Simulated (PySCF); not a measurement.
C₂H₆BN, neutral, multiplicity 1. Atoms are numbered in the order given.

```xyz
10

B      0.0000     0.0000     2.1746
H      1.0239     0.5911     2.4889
H     -1.0239     0.5911     2.4889
H      0.0000    -1.1823     2.4889
C      0.0000     0.0000    -2.0112
C      0.0000     0.0000    -0.5510
N      0.0000     0.0000     0.5963
H      0.8969     0.5178    -2.3803
H     -0.8969     0.5178    -2.3803
H      0.0000    -1.0356    -2.3803
```

Geometry: ωB97X-D3(BJ)/def2-SVP.

The numbers are results of PBE0/pcSseg-1 (PySCF), not measurements.

GIAO shieldings, no solvent; atoms alike by connectivity are averaged. δ = σ(ref) − σ: ¹¹B against BF3 (σ = 88.8 ppm); ¹H against TMS (σ = 31.56 ppm); ¹³C against TMS (σ = 186.3 ppm); ¹⁵N against NH3 (σ = 267.4 ppm), references at their B3LYP-D3(BJ)/def2-TZVP geometries, non-relativistic.

```
nucleus        atoms  count  δ (ppm)
-------  -----------  -----  -------
¹¹B               B1      1    -44.3
¹H        H2, H3, H4      3     2.53
¹H       H8, H9, H10      3     2.47
¹³C               C6      1    115.8
¹³C               C5      1      5.0
¹⁵N               N7      1    242.9
```
